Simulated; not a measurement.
F₆W, singlet, geometry from GFN2-xTB (such geometries of metal compounds can be far from the true shape) (core potentials on W). Base run: B3LYP/def2-SVP.

The program was given this input:
Input:
```yaml
crystal:
  periodic: [false, false, false]
  atoms:
    - {symbol: W, position_ang: [0.00000000, -0.00000000, -0.00000000]}
    - {symbol: F, position_ang: [1.10915424, -0.45499889, -1.39234928]}
    - {symbol: F, position_ang: [-1.10915424, 0.45499889, 1.39234928]}
    - {symbol: F, position_ang: [-1.16633876, 0.78225540, -1.18474218]}
    - {symbol: F, position_ang: [-0.88617967, -1.59904226, -0.18339327]}
    - {symbol: F, position_ang: [0.88617967, 1.59904226, 0.18339327]}
    - {symbol: F, position_ang: [1.16633876, -0.78225540, 1.18474218]}
basis:
  gaussian:
    orbitals: def2-SVP
hamiltonian:
  xc: b3lyp
```

The base run was repeated with changes; each row names its change, and settings that it needs were set with it.

| change | ΔE vs base (kcal/mol) | <S^2> |
|---|---|---|
| base | 0.000 | 0.000 |
| charge = 0; multiplicity = 5 | 279.9 | 6.011 |
| charge = 2; multiplicity = 1 | 864.4 | 0.000 |
| charge = -1; multiplicity = 2 | -50.61 | 0.751 |
| charge = 1; multiplicity = 2 | 344.7 | 0.763 |
| charge = 1; multiplicity = 4 | 466.5 | 3.765 |
| reference = unrestricted | 0.000 | 0.000 |
| charge = 0; multiplicity = 3 | 129.3 | 2.006 |
| charge = 0; multiplicity = 3; reference = restricted open-shell | 131.0 | 2.000 |
| charge = 0; multiplicity = 5; reference = restricted open-shell | 283.3 | 6.000 |

All states are at the same geometry, so the differences are vertical. Another spin state of an ion may lie lower. Anions depend strongly on diffuse functions, and one that lies above the neutral species isn't bound at this level. A row whose <S^2> is well above S(S+1) is a mixture of spin states.
